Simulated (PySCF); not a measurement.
A series of related compounds: SMILES C=Cc1coc(C)p1, C6H7OP; SMILES C#Cc1pc(C)oc1CC, C8H9OP; `C#Cc1pc(C)oc1SC`, C7H7OPS; `InChI=1S/C8H7OP/c1-4-7-8(5-2)10-6(3)9-7/h2,4H,1H2,3H3`; SMILES C#Cc1coc(C)p1, C6H5OP; `C#Cc1pc(C)oc1C1CC1`, C9H9OP; SMILES Cc1occ(C(C)C)p1, C7H11OP; SMILES C#Cc1pc(C)oc1Cl, C6H4ClOP; SMILES Cc1occ(C(C)(C)C)p1, C8H13OP; `Cc1occ(C(F)(F)F)p1`, C5H4F3OP; `C#Cc1pc(C)oc1C=O`, C7H5O2P; SMILES C#Cc1pc(C)oc1C#N, C7H4NOP.

Computed data (PySCF): GFN2-xTB geometry, shielding tensors at PBE0/pcSseg-1 (GIAO). Relativity neglected, rapidly exchanging positions averaged, single conformer, no solvent.

Chemical shifts δ = σref − σ; H3PO4 for 31P (318.38 ppm), all at this level.

Q: How does the 31P shift change along the series?

A: 
```
          compound                     change  δ (ppm)  HOMO–LUMO gap (eV)
     C=Cc1coc(C)p1  ethynyl replaced by vinyl    110.4                5.61
   C#Cc1pc(C)oc1CC         H replaced by C2H5    149.9                5.64
   C#Cc1pc(C)oc1SC         H replaced by SCH3    154.1                5.05
  C#Cc1pc(C)oc1C=C        H replaced by vinyl    148.2                4.80
     C#Cc1coc(C)p1                       base    142.8                5.76
C#Cc1pc(C)oc1C1CC1          H replaced by cPr    146.1                5.42
   Cc1occ(C(C)C)p1    ethynyl replaced by iPr    117.0                5.78
   C#Cc1pc(C)oc1Cl           H replaced by Cl    156.9                5.51
Cc1occ(C(C)(C)C)p1    ethynyl replaced by tBu    120.2                5.84
Cc1occ(C(F)(F)F)p1    ethynyl replaced by CF3    119.0                5.88
  C#Cc1pc(C)oc1C=O          H replaced by CHO    161.4                4.86
  C#Cc1pc(C)oc1C#N           H replaced by CN    150.8                5.22
```

Timing: 12 timed runs behind this (PBE0/pcSseg-1 NMR shielding; inputs of 13 to 23 atoms) took 21 s to 2.6 min of wall time each (median 47 s), on one thread of various Arm Neoverse and Intel Xeon processors (where recorded). Some hosts were shared with other jobs, which can slow a run.
